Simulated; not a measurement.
Frontier orbitals of `C#[C][In]([CH3])[I]`.

Charge 0, multiplicity 1. Correlated methods include outer-core shells of I, In, which these sets cover unevenly. In, I: def2 effective core potential. The geometry is a stationary point of PBE0-D4/def2-TZVP. Basis def2-TZVPP.

Orbital energies of one run (eV). Highest occupied ones, from the top: -7.30, -7.53, -7.92, -8.38, -8.68, -9.38, -11.72, -11.75, -12.40, -15.19, -18.66, -19.41, -20.79, -21.87. Empty: -1.80, -0.98, 0.04, 1.13, 1.20, 1.28.

Q: Which functional gave them?
A. BHLYP
B. PBE0
C. B97M-V
D. r2SCANh

A: B. HOMO energies: PBE0 -7.30, r2SCANh -6.87, BHLYP -8.24, B97M-V -6.47 eV.

Wall time of a run on this molecule: PBE0-D4/def2-TZVP vibrational analysis, 2.9 min. It ran on 4 threads of Arm Neoverse V2. Shared host; development build.
